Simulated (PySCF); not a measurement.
Computed with PBE-D3(BJ)/def2-TZVP // B3LYP-D3(BJ)/def2-SVP run with PySCF. Isolated molecules, 0 K electronic values unless said otherwise. One relaxed conformer stands for a flexible species; it need not be the lowest. Excitations are Tamm–Dancoff values on a coarser integration grid. The basis has no diffuse functions, so Rydberg states are missing or too high.

Reference species (SMILES): `Bc1c(F)cccc2cccc1-2` (neutral, multiplicity 1).

```json
{
 "T1 excitation (TDA)": "1.81 eV",
 "S1 excitation (TDA)": "2.19 eV",
 "S1–T1 gap (TDA)": "0.38 eV"
}
```

After one change: the T1 excitation (TDA) falls by 0.18 eV; the S1 excitation (TDA) drops by 0.16 eV; the S1–T1 gap (TDA) rises by 0.02 eV.

Task: Name the change that produced these shifts. The new species is one of these.
A. `Bc1cc2ccc(F)ccc-2c1`
B. `Bc1ccc(F)c2cccc-2c1`
C. `Bc1cc2cccc(F)cc-2c1`
D. `Bc1cc2cccc-2ccc1F`

Result: A, `Bc1cc2ccc(F)ccc-2c1`
